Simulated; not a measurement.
Reaction (formal hydrolysis of a B–C bond): `CBCBC` + H₂O → `CBO` + `CBC`

Computed with an electronic-structure code on PBE0-D4/def2-TZVP structures; ΔE is electronic, products minus reactants. CCSD(T)/CBS adds triple-zeta CCSD(T) − MP2 to the extrapolated MP2 energy (def2 sets, frozen cores). This one scheme is used for every species. DFT in def2-TZVPP. Each species was taken in one conformer, which may not be the lowest.

| level | ΔE (kJ/mol) |
| --- | --- |
| LDA (SPW92) | -127.8 |
| r2SCAN-D4 | -127.8 |
| BHLYP-D4 | -132.9 |
| PBE0 | -127.5 |
| HF/def2-TZVPP | -143.5 |
| CCSD/def2-TZVPP | -128.2 |
| CCSD(T)/def2-TZVPP | -126.4 |
| SCS-MP2/def2-QZVPP | -126.4 |

(1) What does CCSD(T)/CBS give? (An estimate is asked.)

Largest T1 diagnostic among the species: 0.012.

Results:

(1) The program gave: -121.9 kJ/mol. The listed levels differ from it by -5.9, -5.9, -11.0, -5.6, -21.6, -6.3, -4.5, -4.5 kJ/mol.

At CCSD(T), def2-SVP lies −27.8 kJ/mol from the extrapolated value and def2-TZVPP −4.4 kJ/mol. Leaving LDA and LC-ωPBE aside and taking each functional with its dispersion term where it has one, the values, not all of them listed here, spread over 16.6 kJ/mol, from CAM-B3LYP-D4 to revPBE-D4. The D4 term adds +7.7 kJ/mol with B3LYP and +4.6 kJ/mol with PBE0; it sums over pairs of atoms, weighted by their polarisabilities, and B3LYP, whose exchange is more repulsive, gets the larger term.

CCSD(T)/CBS has its own doubt, a few kJ/mol and more with outer-core shells, so smaller differences from it don't rank the levels.

B3LYP here is the variant with VWN-RPA as its local correlation; programs differ in this.

Wall-clock times of runs on species here (3 to 15 atoms): revPBE-D4/def2-TZVPP single point (4 runs), 0.2 to 2.7 s each; BHLYP-D4/def2-TZVPP single point (4 runs), 0.25 to 3.6 s each; CCSD(T)/def2-SVP single point (4 runs), 0.15 to 3 s each; PBE0-D4/def2-TZVP vibrational analysis (4 runs), 0.8 s to 2 min each. They ran on 2 to 4 threads of Intel Xeon 6975P-C (where recorded). Some hosts were shared with other jobs. The program was a development build.
